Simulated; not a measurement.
A set of 12 reactions (ligand exchange), with CCSD(T)/CBS values in kJ/mol:

| reaction | ΔE |
| --- | --- |
| `O[SiH2]CC[SiH3]` + `CB(N)O` → `CB(N)O[SiH3]` + `CC[SiH2]O` | -99.5 |
| `[Cl][Sn]([Cl])([Cl])[Br]` + `CC(C)(C)N` → `CC(C)(C)[NH][Sn]([Cl])([Cl])[Cl]` + HBr | 74.3 |
| `CNBF` + `BO` → `BOBF` + CH₃NH₂ | 19.9 |
| `CC[NH][GeH3]` + `CN[SiH3]` → `C[N]([SiH3])[GeH3]` + `CCN` | -10.1 |
| `B[NH][GeH3]` + `O=C[SeH]` → `O=C[Se][GeH3]` + `BN` | -69.0 |
| `BC(=C)C[SiH3]` + `[OH][Cd][Cl]` → `[SiH3][O][Cd][Cl]` + `BC(=C)C` | -108.2 |
| `B[SiH](Cl)[SnH3]` + `CCN[SiH2]Cl` → `BN(CC)[SiH2]Cl` + `Cl[SiH2][SnH3]` | -148.1 |
| `C[S][Mg][O][SiH3]` + `B[SiH2]CS` → `B[SiH2]CS[SiH3]` + `C[S][Mg][OH]` | 68.6 |
| `CBC(O)F` + `O=C(O)O` → `CBOC(=O)O` + `OCF` | -131.3 |
| `[CH3][In]([SH])[Cl]` + HCl → `[CH3][In]([Cl])[Cl]` + H₂S | -24.2 |
| `NCN[SiH3]` + `NBO` → `NBO[SiH3]` + `NCN` | -44.0 |
| `CB(O)[SiH2][SiH3]` + `O[SiH2]F` → `F[SiH2]O[SiH2][SiH3]` + `CBO` | -112.5 |

Calculated with an electronic-structure code (gas phase, PBE0-D4/def2-TZVP geometries, no zero-point term in ΔE). CCSD(T)/CBS adds triple-zeta CCSD(T) − MP2 to the extrapolated MP2 energy (def2 sets, frozen cores). This one scheme is used for every species. Functionals use def2-TZVPP. B3LYP here is the variant with VWN-RPA as its local correlation; programs differ in this. Elements past krypton have def2 core potentials. For Br, Cd, Ge, In, Mg, Se, Sn outer-core shells are correlated without core-valence functions, which leaves a few kJ/mol of doubt a bond. Scalar relativity is left out up to krypton. Each species was taken in one conformer, which may not be the lowest.

(1) Give the mean, mean absolute and largest difference (level minus CCSD(T)/CBS, kJ/mol) for: r2SCAN-D4, PBE0-D4, B3LYP-D4, ωB97X-V, PBE, r2SCAN, PBE0, B3LYP, MP2/def2-TZVPP, SCS-MP2/def2-TZVPP, CCSD/def2-TZVPP, CCSD(T)/def2-TZVPP, MP2/def2-QZVPP, CCSD/CBS(def2). (Best estimate.)

The largest T1 diagnostic in the set is 0.015, for `[OH][Cd][Cl]` (customary mark 0.02).

CCSD(T)/CBS is a level of theory with its own doubt, and the functionals carry their triple-zeta basis error, so these figures describe this set and don't rank the functionals.

Answers

(1) The program gave:
```tsv
level	mean	mean absolute	largest
r2SCAN-D4	2.9	4.4	14.2
PBE0-D4	4.9	7.9	15.2
B3LYP-D4	-0.2	2.2	5.5
ωB97X-V	-0.2	2.8	-9.7
PBE	9.4	12.1	29.1
r2SCAN	3.2	4.5	14.5
PBE0	5.7	7.7	18.8
B3LYP	1.1	5.2	21.7
MP2/def2-TZVPP	-1.3	2.3	-7.6
SCS-MP2/def2-TZVPP	-3.0	5.0	-11.5
CCSD/def2-TZVPP	-1.9	4.1	-12.3
CCSD(T)/def2-TZVPP	-0.6	2.4	-7.3
MP2/def2-QZVPP	-1.1	2.0	-5.3
CCSD/CBS(def2)	-1.3	3.4	-8.7
```

Wall times of runs on species here (2 to 19 atoms): PBE0-D4/def2-TZVPP single point (48 runs), 0.2 to 20 s each on 2 to 6 threads, plus one NVIDIA H100 GPU for 3 of the runs; wB97X-V/def2-TZVPP single point (48 runs), 0.45 to 31 s each on 2 to 6 threads, plus one NVIDIA H100 GPU for 3 of the runs; MP2/def2-QZVPP single point (40 runs), 4.2 to 84 s each on 2 to 6 threads, plus one NVIDIA H100 GPU for 5 of the runs; PBE0-D4/def2-TZVP vibrational analysis (40 runs), 1.5 s to 9.5 min each on 2 to 4 threads, plus one NVIDIA H100 GPU for 3 of the runs. They ran on various AMD EPYC, Arm Neoverse and Intel Xeon processors (where recorded). Some hosts and some GPUs were shared, so the times are rough. The program was a development build.
